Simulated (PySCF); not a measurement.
## Core levels of Hf(NCO)4 (O=C=[N][Hf]([N]=C=O)([N]=C=O)[N]=C=O, C₄HfN₄O₄)

Bonds: Hf1-N2 2.028 Å, Hf1-N5 2.026 Å, Hf1-N8 2.028 Å, Hf1-N11 2.028 Å, N2-C3 1.211 Å, C3-O4 1.164 Å, N5-C6 1.211 Å, C6-O7 1.164 Å, N8-C9 1.211 Å, C9-O10 1.164 Å, N11-C12 1.211 Å, C12-O13 1.164 Å.

Calculated values (PySCF integrals, density fitting): core levels, PBE0/pcSseg-1 (x2c-TZVPall-2c with s functions decontracted on Hf), no solvent, Gaussian nuclear model, structure from PBE0-D3(BJ)/def2-SVP.

Spinor energies are not binding energies: they lack relaxation and carry the functional's self-interaction error, while the splittings of deep shells compare well with spectra.

Problem. List the spinor energies −ε of Hf1 between 25 eV and 9 keV with their spin–orbit splittings (two-component X2C with spin–orbit coupling (screened-nuclear two-electron part)).

Solution. 
```json
{"shell": "3s", "−ε (eV)": "2565.6", "splitting (eV)": ""}
{"shell": "3p1/2", "−ε (eV)": "2340.6", "splitting (eV)": "256.35"}
{"shell": "3p3/2", "−ε (eV)": "2084.3", "splitting (eV)": ""}
{"shell": "3d3/2", "−ε (eV)": "1705.1", "splitting (eV)": "55.57"}
{"shell": "3d5/2", "−ε (eV)": "1649.5", "splitting (eV)": ""}
{"shell": "4s", "−ε (eV)": "525.6", "splitting (eV)": ""}
{"shell": "4p1/2", "−ε (eV)": "433.1", "splitting (eV)": "58.82"}
{"shell": "4p3/2", "−ε (eV)": "374.2", "splitting (eV)": ""}
{"shell": "4d3/2", "−ε (eV)": "222.15", "splitting (eV)": "10.88"}
{"shell": "4d5/2", "−ε (eV)": "211.27", "splitting (eV)": ""}
{"shell": "5s", "−ε (eV)": "72.30", "splitting (eV)": ""}
{"shell": "5p1/2", "−ε (eV)": "45.41", "splitting (eV)": "7.77"}
{"shell": "5p3/2", "−ε (eV)": "37.64", "splitting (eV)": ""}
```

Timing: the PySCF run behind this (13 atoms in its input) needed 12 min (wall time) on one thread of AMD EPYC 7R13, with a peak memory of 2.6 GiB. The host was shared, so the time is rough.
